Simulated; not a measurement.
The oxygen ion O4+, 4 electrons, occupied as [He] 2s1.75 3d0.25 (fractional occupations, a model configuration).

Calculated with a radial shooting solver on a logarithmic mesh with Libxc functionals: non-relativistic Kohn-Sham, PBE, spin-polarised, spherical densities, point nucleus; open shells are filled with parallel spins first.

Energy parts (hartree):
part                      energy
total                  -67.63383
kinetic                 67.54770
electron-nucleus      -145.59501
Hartree                 16.29267
exchange-correlation    -5.87920

Orbitals (lengths in bohr, moments of r in powers of bohr):
\begin{tabular}{lrrrrr}
orbital & occ. & eigenvalue (hartree) & <r^2> & <r> & <1/r> \\ \hline
1s up & 1 & -22.96613 & 0.05323 & 0.1987 & 7.647 \\
1s down & 1 & -22.95474 & 0.05324 & 0.1987 & 7.646 \\
2s up & 1 & -3.88240 & 1.004 & 0.9251 & 1.579 \\
2s down & 0.75 & -3.82978 & 1.005 & 0.9252 & 1.581 \\
3d up & 0.25 & -1.15929 & 5.109 & 2.102 & 0.5631 \\
\end{tabular}

The highest occupied level is 3d up at -31.546 eV. The spin density at the nucleus is 3.162 e/bohr^3 (1s 0.074, 2s 3.089), a Fermi contact field of 166 T.

The calculation behind this needed 0.04 s of wall time on one thread (processor not recorded).
